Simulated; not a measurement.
Family: Si29H36 with surface Si-H replaced by Si-NH2. Gas-phase values, no solvent. Each species was relaxed from one start; no search for lower structures was made at this level. All members: neutral, multiplicity 1. Level: PBE0-D3(BJ)/def2-SVP // PBE-D3(BJ)/def2-SVP.  The removal energy is E(N − 1 electrons) − E(N electrons) at the parent's geometry; ε(HOMO) is measured against the vacuum level.

```tsv
species	−ε(HOMO) (eV)	vertical ionisation energy (Delta-SCF) (eV)
Si29H24(NH2)12 nanodot, groups spread as far apart as possible	5.97	6.85
Si29H27(NH2)9 nanodot, groups spread as far apart as possible	6.06	7.03
Si29H32(NH2)4 nanodot, groups spread as far apart as possible	6.54	withheld
Si29H35(NH2)1 nanodot, groups spread as far apart as possible	6.75	7.76
Si29H36 nanodot	7.17	8.06
```

Fit vertical ionisation energy (Delta-SCF) = a + b·x to the 4 complete rows by least squares, with x = −ε(HOMO) in eV. Give a, b and the rms residual, and predict the withheld value.

Means of the 4 rows: x̄ = 6.4875, ȳ = 7.425 eV. Σ(x − x̄)² = 0.98528 and Σ(x − x̄)(y − ȳ) = 0.98775, so b = 1.003 and a = ȳ − b·x̄ = 0.918 eV. The rms residual is 0.054 eV. At x = 6.54 the line gives 7.48 eV. The run for Si29H32(NH2)4 nanodot, groups spread as far apart as possible gave 7.44 eV, so the line is off by 0.04 eV, within twice the rms residual.

Codes: unnamed code.
